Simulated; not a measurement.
Values are calculated unless marked as measured or tabulated.
Ni18+, configuration [He] 2s1.5 2p6 3p0.5 (fractional occupations, a model configuration).

Level of theory: scalar-relativistic Kohn-Sham, exchange-only PBE, spin-unpolarised, spherical densities, finite nucleus; Fermi nuclear charge, rms radius 3.7757 fm (a radial shooting solver on a logarithmic mesh with Libxc functionals).

Energy parts (hartree):
total: -1330.50027
kinetic: 1351.66079
electron-nucleus: -2890.25061
Hartree: 250.67699
exchange: -42.58744

Orbitals (lengths in bohr, moments of r in powers of bohr; <r^-3> diverges for s and p1/2; r(max) is where P^2 peaks):
orbital  occ.  eigenvalue (hartree)  <r^-3>   r(max)     <r^2>
1s          2             -328.1248       -  0.03538  0.003926
2s        1.5             -60.45066       -   0.2023   0.06754
2p          6             -55.73296   654.5   0.1624   0.05353
3p        0.5             -21.78543   151.1   0.5454    0.3923

The highest occupied level is 3p at -592.81 eV. The density falls to 0.001 e/bohr^3 at r = 1.25 bohr. The electron density at the nucleus is 1.918e+04 e/bohr^3 (large components only).

Run on one thread of a shared host, so times are rough (Arm Neoverse N1): 0.07 s of CPU time, 0.07 s wall, 15 iterations on 2189 mesh points.
